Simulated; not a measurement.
C7H20GaN⁺, that is Ga(NH2tBu)Me3 with one electron fewer. Total charge 1; doublet. Geometry PBE-D4/def2-SVP, that of the neutral singlet; atoms count from 1.

```csv
atom,x (Å),y (Å),z (Å)
Ga1,1.5797,-0.7050,-0.2459
N2,-0.4915,-0.5025,0.5083
C3,-1.4659,0.6070,0.2594
C4,-2.8013,0.2815,0.9514
C5,-0.8717,1.8993,0.8333
C6,-1.6679,0.7318,-1.2558
H7,-0.9081,-1.3927,0.1953
H8,-0.3627,-0.6172,1.5252
H9,-3.2373,-0.6607,0.5580
H10,-3.5421,1.0891,0.7846
H11,-2.6674,0.1695,2.0477
H12,-0.6865,1.8069,1.9238
H13,0.0892,2.1476,0.3450
H14,-1.5742,2.7419,0.6812
H15,-0.7170,0.9766,-1.7655
H16,-2.0517,-0.2147,-1.6897
H17,-2.4039,1.5289,-1.4782
C18,2.5323,0.9099,0.4654
H19,2.2861,1.1198,1.5275
H20,2.3345,1.8310,-0.1215
H21,3.6277,0.7294,0.4209
C22,1.3365,-0.8920,-2.2284
H23,2.2403,-1.3733,-2.6598
H24,1.2080,0.0791,-2.7499
H25,0.4737,-1.5387,-2.4946
C26,1.8751,-2.4219,0.7655
H27,1.1676,-3.2266,0.4695
H28,1.8032,-2.2942,1.8674
H29,2.8954,-2.8097,0.5599
```

Question: Estimate the Mulliken populations from the PBE0/def2-TZVP orbitals of the program.

Answer: 
```
atom  charge (e)  spin (α − β)
 Ga1        0.34          0.13
  N2       -0.41          0.00
  C3       -0.01          0.00
  C4       -0.36          0.00
  C5       -0.36          0.00
  C6       -0.35          0.00
  H7        0.27          0.00
  H8        0.27          0.00
  H9        0.14          0.00
 H10        0.16          0.00
 H11        0.14          0.00
 H12        0.14          0.00
 H13        0.13          0.00
 H14        0.16          0.00
 H15        0.13          0.00
 H16        0.14          0.00
 H17        0.16          0.00
 C18       -0.51          0.12
 H19        0.17          0.00
 H20        0.18          0.02
 H21        0.18          0.00
 C22       -0.49          0.17
 H23        0.19          0.00
 H24        0.19          0.02
 H25        0.17         -0.01
 C26       -0.38          0.55
 H27        0.20          0.00
 H28        0.21          0.00
 H29        0.21          0.00
```
Mulliken values and Mayer orders depend strongly on the basis.

Question: Where does the spin sit?

Answer: Summed by element: Ga 0.13, N 0.00, C 0.84, H 0.03, of 1 unpaired in all. Largest on single atoms: C26 0.55, C22 0.17, Ga1 0.13.

Question: And the Mayer bond orders between bonded heavy atoms (over 0.3)?

Answer: Ga1–N2 0.47 (2.21 Å); Ga1–C18 0.94 (2.01 Å); Ga1–C22 0.91 (2.01 Å); Ga1–C26 0.67 (2.01 Å); N2–C3 0.84 (1.50 Å); C3–C4 1.04 (1.54 Å); C3–C5 1.02 (1.53 Å); C3–C6 1.02 (1.53 Å).
